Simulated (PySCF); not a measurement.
Parent: `[O:1]=[c:2]1[cH:3][cH:4][cH:5][cH:6][cH:7][c:8]1[Cl:9]`, C7H5ClO.

Method used: PBE0-D3(BJ)/def2-SVP geometry optimisation, gas phase (PySCF 2.14.0). One conformer each, not checked by frequencies here.

```csv
coordinate of the parent,value
O1=C2,1.218 Å
C2–C3,1.465 Å
C3–C4,1.361 Å
C4–C5,1.426 Å
C5–C6,1.364 Å
C6–C7,1.425 Å
C7–C8,1.366 Å
C8–Cl9,1.722 Å
C2–C8,1.489 Å
O1–C2–C3,119.6°
O1–C2–C8,120.2°
C3–C2–C8,120.2°
C2–C3–C4,132.9°
C3–C4–C5,129.9°
C4–C5–C6,127.2°
C5–C6–C7,128.8°
C6–C7–C8,130.5°
C7–C8–Cl9,117.0°
C2–C8–C7,130.5°
C2–C8–Cl9,112.5°
```

Q: How does the shared frame change in `[CH2:1]=[CH:2][c:3]1[cH:4][cH:5][c:6]([Cl:7])[c:8](=[O:9])[cH:10][cH:11]1` with C1–C2–C3–C4 -24°, C9H7ClO? Atoms pair as O1 = O9, C2 = C8, C3 = C10, C4 = C11, C5 = C3, C6 = C4, C7 = C5, C8 = C6, Cl9 = Cl7 (parent first).

A: 
```
   parent    relative  value in the relative  change
    O1=C2       O9=C8                1.218 Å   0.000
    C2–C3      C8–C10                1.465 Å   0.000
    C3–C4     C10–C11                1.359 Å  -0.002
    C4–C5      C11–C3                1.437 Å  +0.011
    C5–C6       C3–C4                1.375 Å  +0.011
    C6–C7       C4–C5                1.418 Å  -0.007
    C7–C8       C5–C6                1.368 Å  +0.002
   C8–Cl9      C6–Cl7                1.722 Å   0.000
    C2–C8       C8–C6                1.483 Å  -0.006
 O1–C2–C3   O9–C8–C10                 119.6°     0.0
 O1–C2–C8    O9–C8–C6                 120.8°    +0.6
 C3–C2–C8   C10–C8–C6                 119.6°    -0.6
 C2–C3–C4  C8–C10–C11                 133.5°    +0.6
 C3–C4–C5  C10–C11–C3                 131.3°    +1.4
 C4–C5–C6   C11–C3–C4                 124.1°    -3.1
 C5–C6–C7    C3–C4–C5                 129.9°    +1.1
 C6–C7–C8    C4–C5–C6                 131.5°    +1.0
C7–C8–Cl9   C5–C6–Cl7                 117.2°    +0.2
 C2–C8–C7    C8–C6–C5                 130.0°    -0.5
C2–C8–Cl9   C8–C6–Cl7                 112.9°    +0.4
```

Of the parent's bonds, C4–C5 and C5–C6 change most and about equally (+0.011 Å). Bonds of the relative outside the shared frame: C1=C2 1.339, C2–C3 1.472 Å. Point group Cs → C1.

Cost: of two timed runs behind this (PBE0-D3(BJ)/def2-SVP geometry optimisation; inputs of 14 to 18 atoms), the shorter needed 90 s of wall time and the longer 1.8 min, on one thread of AMD EPYC 7R43 or Arm Neoverse V1. The hosts were shared with other jobs.
